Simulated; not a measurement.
## Ligand exchange: SnH3Cl + C2H8Si2 → SiH3(SnH3) + C2H5ClSi

Species: SnH3Cl `[Cl][SnH3]`, singlet; C2H8Si2 `C=C[SiH2][SiH3]`, singlet; SiH3(SnH3), singlet; C2H5ClSi `C=C[SiH2]Cl`, singlet. The partners trade Cl for SiH3: Sn–Cl and Si–SiH3 bonds give way to Sn–SiH3 and Si–Cl.

Shapes, held fixed at every level: PBE0-D4/def2-TZVP. Flexible molecules stand in one conformer, not always the lowest. Programs: an electronic-structure code. The zero-point and thermal change to 298 K, harmonic and unscaled (PBE0-D4/def2-TZVP), is +0.9 kJ/mol.

Problem. Estimate ΔH(298 K) of this reaction.

Solution. The highest level, CCSD(T)/def2-TZVPP, gives ΔH(298 K) = -36.2 kJ/mol; the levels span -37.2 to -31.9. The column of differences is taken from that level and isn't an error. No measured value is set beside it here. For atoms past krypton def2 sets carry core potentials with scalar relativity. Correlated rows may include outer-core shells of Sn, which these sets cover unevenly.

```csv
level,kind,ΔH(298 K) (kJ/mol),less CCSD(T)/def2-TZVPP
SPW92/def2-TZVPP,LDA,-37.2,-1.0
r2SCAN-D4/def2-TZVPP,meta-GGA,-32.5,+3.7
PBE0-D4/def2-TZVPP,global hybrid,-32.2,+4.0
r2SCAN0-D4/def2-TZVPP,global hybrid,-35.2,+1.0
wB97X-V/def2-TZVPP,range-separated hybrid,-31.9,+4.3
MP2/def2-SVP,perturbation theory,-33.5,+2.7
CCSD/def2-TZVPP,coupled cluster or CI,-36.5,-0.3
CCSD(T)/def2-TZVPP,coupled cluster or CI,-36.2,0.0
```

Time and hardware: 32 timed runs behind this (inputs of 5 to 12 atoms) took 0.55 s to 2.8 min of wall time each (median 4.1 s), on 2 to 4 threads (processor not recorded). Of these: CCSD(T)/def2-SVP single point (4 runs), 0.65 to 3.5 s each; PBE0-D4/def2-TZVP vibrational analysis (4 runs), 15 s to 2.8 min each. The times give a sense of scale, and aren't a controlled comparison. The program was a development build.
